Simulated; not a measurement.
Predict a relaxed structure of GaCl2(CN) (GaCNCl2), charge 0, singlet, at PBE-D4/def2-SVP.


```xyz
5

Ga    0.316   -0.110   -0.471
Cl    2.244    0.773   -0.695
Cl   -0.444   -1.398   -1.991
C    -0.737    0.256    1.100
N    -1.379    0.479    2.057
```
Point group C2v (tolerance 0.1 Å). This is one stationary point.

The PBE-D4/def2-SVP relaxation behind this (5 atoms in its input) took 3 s of wall time on 4 threads of Intel Xeon Platinum 8488C. The host was shared, and the program was a development build.
